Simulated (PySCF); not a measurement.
Magnetic susceptibility: SMILES N#CCC([SeH])(C=O)C=O, C5H5NO2Se

Geometry:
```
atom   x (Å)   y (Å)   z (Å)
  N1   2.528   1.543   0.929
  C2   1.954   0.819   0.257
  C3   1.217  -0.097  -0.580
  C4  -0.239  -0.197  -0.122
 Se5  -1.200  -1.638  -1.165
  C6  -0.380  -0.803   1.260
  O7  -1.206  -0.509   2.071
  C8  -0.994   1.098  -0.253
  O9  -2.108   1.186  -0.677
 H10   1.693  -1.083  -0.524
 H11   1.262   0.248  -1.619
 H12  -2.446  -0.915  -1.129
 H13   0.344  -1.627   1.421
 H14  -0.425   1.972   0.108
```

Level of theory: PySCF, GIAO PBE/pcSseg-1 magnetisability, rotational g tensor and spin-rotation constants, non-relativistic, gas phase. Geometry: GFN2-xTB.

The calculation is non-relativistic, which matters for the atoms heavier than Zn.

Question: What are the magnetisability and the molar susceptibility?

Answer: Isotropic -1293 × 10⁻³⁰ J/T², or -77.9 × 10⁻⁶ cm³/mol; principal values -1472, -1341, -1066 × 10⁻³⁰ J/T², anisotropy 359 × 10⁻³⁰ J/T² (root of half the summed squared differences of the principal values). The susceptibility is in cgs units.

Question: Split it along the inertial axes a, b, c into diamagnetic and paramagnetic parts about the centre of mass, with the quadrupole moment.

Answer: 
| axis | χ (10⁻⁶ cm³/mol) | diamagnetic (10⁻⁶ cm³/mol) | paramagnetic (10⁻⁶ cm³/mol) | summed x² of all electrons (Å²) | quadrupole Θ (D Å) |
| --- | --- | --- | --- | --- | --- |
| a | -84.8 | -795.2 | 710.3 | 266.8 | -10.12 |
| b | -75.7 | -1488.0 | 1412.3 | 103.5 | +4.34 |
| c | -73.0 | -1571.0 | 1498.0 | 83.9 | +5.77 |

Anisotropies 2χaa − χbb − χcc = -20.9 and 2χbb − χaa − χcc = +6.4 × 10⁻⁶ cm³/mol. Θ is traceless in Buckingham's convention.

Question: And the rotational g tensor?

Answer: 
```
axis  rotational constant (GHz)        g  nuclear part  electronic part
   a                     1.6580  -0.0267        0.5266          -0.5533
   b                     0.7751  -0.0189        0.4953          -0.5142
   c                     0.7284  -0.0190        0.4936          -0.5126
```
Asymmetric top; isotopes 12C, 1H, 14N, 16O, 80Se; no vibrational averaging.

The PySCF run behind this (14 atoms in its input) took 48 s on one thread of Intel Xeon 6975P-C, with a peak memory of 0.81 GiB. The host was shared with other jobs, which can slow a run.
